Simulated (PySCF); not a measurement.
3,4-difluoro-2H-oxete (C3H2F2O), SMILES FC1=C(F)OC1. The structure is a stationary point at B3LYP-D3(BJ)/def2-SVP.

These are PySCF with B3LYP-D3(BJ)/def2-SVP values and carry that method's errors.

Harmonic wavenumbers (cm⁻¹): 254, 283, 306, 490, 593, 719, 776, 904, 1004, 1095, 1107, 1208, 1320, 1421, 1476, 1891, 3078, 3152. Rotational constants (GHz): 5.485, 3.696, 2.241; symmetry number 1.

Question: Work out the zero-point energy and the ideal-gas rigid-rotor harmonic-oscillator thermochemistry at 298.15 K and 1 atm.

Answer: ZPE = ½ Σ hcν = ½ × 21075 cm⁻¹ = 126.06 kJ/mol. H − E(el) = 141.49 kJ/mol. Entropy in J/(mol K): translation 165.15, rotation 110.30, vibration 28.11, total 303.56. G − E(el) = 50.99 kJ/mol. Cp = 78.83 J/(mol K).
